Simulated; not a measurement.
Valence configurations of Ac+ (all share [Rn]). Calculated with a radial shooting solver on a logarithmic mesh with Libxc functionals: Dirac Kohn-Sham, PBE, spin-unpolarised, spherical densities, finite nucleus; open shells fill j = l - 1/2 first; Fermi nuclear charge, rms radius 5.6697 fm. Energies are relative to 7s2; eigenvalues in eV.

[
 {"valence": "7s2", "E (eV)": "0.000", "e(5f5/2)": "-", "e(6d3/2)": "-", "e(7p1/2)": "-", "e(7s1/2)": "-9.253"},
 {"valence": "6d0.5 7s1.5", "E (eV)": "0.407", "e(5f5/2)": "-", "e(6d3/2)": "-8.062", "e(7p1/2)": "-", "e(7s1/2)": "-8.928"},
 {"valence": "7s1.5 7p0.5", "E (eV)": "1.533", "e(5f5/2)": "-", "e(6d3/2)": "-", "e(7p1/2)": "-6.427", "e(7s1/2)": "-9.503"},
 {"valence": "5f1 7s1", "E (eV)": "3.444", "e(5f5/2)": "-3.845", "e(6d3/2)": "-", "e(7p1/2)": "-", "e(7s1/2)": "-8.182"},
 {"valence": "5f1 6d0.5 7s0.5", "E (eV)": "4.102", "e(5f5/2)": "-3.412", "e(6d3/2)": "-6.572", "e(7p1/2)": "-", "e(7s1/2)": "-7.922"},
 {"valence": "7s1 7p1", "E (eV)": "3.076", "e(5f5/2)": "-", "e(6d3/2)": "-", "e(7p1/2)": "-6.651", "e(7s1/2)": "-9.744"},
 {"valence": "6d2", "E (eV)": "1.932", "e(5f5/2)": "-", "e(6d3/2)": "-6.835", "e(7p1/2)": "-", "e(7s1/2)": "-"},
 {"valence": "6d1 7s1", "E (eV)": "0.865", "e(5f5/2)": "-", "e(6d3/2)": "-7.640", "e(7p1/2)": "-", "e(7s1/2)": "-8.608"},
 {"valence": "6d1.5 7s0.5", "E (eV)": "1.374", "e(5f5/2)": "-", "e(6d3/2)": "-7.229", "e(7p1/2)": "-", "e(7s1/2)": "-8.297"},
 {"valence": "5f0.5 7s1.5", "E (eV)": "1.472", "e(5f5/2)": "-5.179", "e(6d3/2)": "-", "e(7p1/2)": "-", "e(7s1/2)": "-8.675"}
]

NIST lists [Rn] 7s2 as the ground configuration; this level of theory agrees among the configurations tried. The energies are those of spherical spin-averaged densities, not of single terms.

Time and hardware: 10 timed runs behind this took 0.17 to 0.21 s of wall time each (median 0.18 s), on one thread (processor not recorded).
